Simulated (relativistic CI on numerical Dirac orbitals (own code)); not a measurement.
Mc⁵¹⁺: computed level list

Computed by Dirac-Coulomb-Breit CI, orbitals from a KLI potential per configuration, model QED (radiative potential, 1s self-energy scaled to tabulated hydrogen-like ionisation energies up to Z = 110 and extrapolated), unscaled Slater integrals (own radial code, finite nucleus).

Configurations in the expansion (outside the closed core [Kr] 4d10): 4f14 5s2 5p2, 4f14 5s2 5p 5d, 4f14 5s 5p3, 4f14 5s2 5d2, 4f14 5p4, 4f14 5s2 5p 5f, 4f14 5s 5p2 5d, 4f14 5s2 5p 5g, 4f14 5s2 5f2, 4f14 5s 5p2 5f, 4f14 5p2 5d2, 4f12 5s2 5p4, 4f14 5s2 5d 5f, 4f14 5s 5p2 5g, 4f14 5s2 5p 6s, 4f14 5s2 5g2, 4f13 5s2 5p3, 4f14 5s 5p 5d2, 4f14 5p3 5d, 4f14 5s2 5d 6s, 4f13 5s 5p4, 4f14 5p2 5f2, 4f14 5s2 5d 5g, 4f14 5s2 5p 6p, 4f14 5s 5p 5d 5f, 4f14 5p3 5f, 4f14 5s2 5f 6s, 4f14 5p2 5g2, 4f14 5s 5p 5d 6s, 4f14 5s2 5f 5g, 4f13 5s2 5p 5d2, 4f14 5p3 6s, 4f14 5s2 5p 6d, 4f13 5s 5p3 5d, 4f14 5s 5p2 6s, 4f13 5s2 5p2 5d. Levels of other configurations are missing.

```tsv
No.	Configuration	Term	J	E (eV)	%	Landé g	jj configuration (%)
41	4f14 5p4	3P	2	898.53	62	1.317	5p3/2^2 (92)
42	4f14 5s2 5p 5d	1P°	1	900.28	62	1.072	5p3/2 5d5/2 (98)
43	5s 5p2(1S)<2S> 5f	3F°	2	902.71	46	0.650	5s 5p1/2^2 5f5/2 (99)
44	5s 5p2(1S)<2S> 5f	3F°	3	903.70	30	1.060	5s 5p1/2^2 5f5/2 (97)
45	4f14 5p4	1S	0	906.38	60		5p3/2^2 (92)
46	5s 5p2(1S)<2S> 5f	3F°	4	919.02	39	1.252	5s 5p1/2^2 5f7/2 (99)
47	4f14 5s 5p2 5f	3F°	3	923.40	25	1.015	5s 5p1/2^2 5f7/2 (98)
48	4f14 5s2 5p 6s	3P°	0	924.11	100		5p1/2 6s (100)
49	4f14 5s2 5p 6s	3P°	1	925.15	67	1.327	5p1/2 6s (100)
50	5s 5p2(3P)<4P> 5d	5D	0	933.53	81		5s 5p1/2 5p3/2 5d3/2 (97)
51	5s 5p2(3P)<4P> 5d	5D	1	934.13	50	1.117	5s 5p1/2 5p3/2 5d3/2 (100)
52	5s 5p2(3P)<4P> 5d	5F	2	934.26	44	1.069	5s 5p1/2 5p3/2 5d3/2 (97)
53	5s 5p2(3P)<4P> 5d	5F	3	937.39	42	1.121	5s 5p1/2 5p3/2 5d3/2 (98)
54	5s 5p2(1D)<2D> 5d	3G	4	945.60	33	1.152	5s 5p1/2 5p3/2 5d3/2 (97)
55	5s 5p2(3P)<2P> 5d	3F	2	952.03	62	0.954	5s 5p1/2 5p3/2 5d3/2 (97)
56	5s 5p2(3P)<4P> 5d	3D	3	953.55	27	1.170	5s 5p1/2 5p3/2 5d3/2 (98)
57	5s 5p2(1D)<2D> 5d	3P	1	954.60	20	1.276	5s 5p1/2 5p3/2 5d3/2 (99)
58	5s 5p2(1D)<2D> 5d	3D	2	955.57	32	1.339	5s 5p1/2 5p3/2 5d3/2 (96)
59	5s 5p2(3P)<2P> 5d	3D	1	957.09	38	1.189	5s 5p1/2 5p3/2 5d3/2 (98)
60	5s 5p2(1D)<2D> 5d	3G	3	957.34	32	1.048	5s 5p1/2 5p3/2 5d3/2 (98)
61	5s 5p2(1D)<2D> 5d	3D	1	967.57	39	0.992	5s 5p1/2 5p3/2 5d3/2 (97)
62	5s 5p2(3P)<2P> 5d	3F	2	970.19	31	0.998	5s 5p1/2 5p3/2 5d3/2 (95)
63	5s 5p2(1D)<2D> 5d	3P	0	970.71	74		5s 5p1/2 5p3/2 5d3/2 (92)
64	5s 5p2(3P)<4P> 5d	5D	4	984.78	46	1.383	5s 5p1/2 5p3/2 5d5/2 (100)
65	4f14 5s2 5p 6p	3D	1	985.76	73	0.662	5p1/2 6p1/2 (99)
66	4f14 5s2 5p 6p	3P	0	992.60	67		5p1/2 6p1/2 (99)
67	5s 5p2(1D)<2D> 5d	3G	5	994.91	63	1.266	5s 5p1/2 5p3/2 5d5/2 (99)
68	5s 5p2(3P)<4P> 5d	3P	2	995.10	34	1.366	5s 5p1/2 5p3/2 5d5/2 (98)
69	5s 5p2(3P)<4P> 5d	3F	3	1000.84	43	1.273	5s 5p1/2 5p3/2 5d5/2 (98)
70	5s 5p2(1D)<2D> 5d	3D	3	1004.95	59	1.287	5s 5p1/2 5p3/2 5d5/2 (98)
```

Energies count from the lowest computed level; ° marks odd parity. Percentages are summed over parent terms; the parents shown are those of the largest component, closed shells are left out there, and <> holds an intermediate term. Filled j subshells are mostly left out of the jj labels.

The mean weight of the leading LS term, summed over parents, in these 30 levels is 49 %, and that of the leading jj configuration (from the same eigenvectors) 97 %, so jj coupling describes them better and the LS labels are nominal.

At this charge energies of transitions that change n are usually good to better than 1 %, and those within a shell (Δn = 0) to a few per cent.

LS names give the leading component of a level, which can be under half, so a name can repeat, a term be missing and a line seem to break the LS rules.

Timing: the run behind this took 3.3 s of wall time on one thread (processor not recorded).
